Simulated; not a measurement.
Species: H₃InO₂, SMILES `[OH][InH][OH]` (charge 0, multiplicity 1), formula H$_{3}$InO$_{2}$.

How many basis functions does frozen-core CCSD(T)/def2-TZVPP // B3LYP-D3(BJ)/def2-TZVP use, how many core orbitals are frozen, and how many electrons are correlated?

154 basis functions and 6 frozen orbitals, which leaves 28 correlated electrons (the inner core of In is replaced by the def2 effective core potential, and its filled 4d shell is correlated). Core time is of the order of tens of seconds.
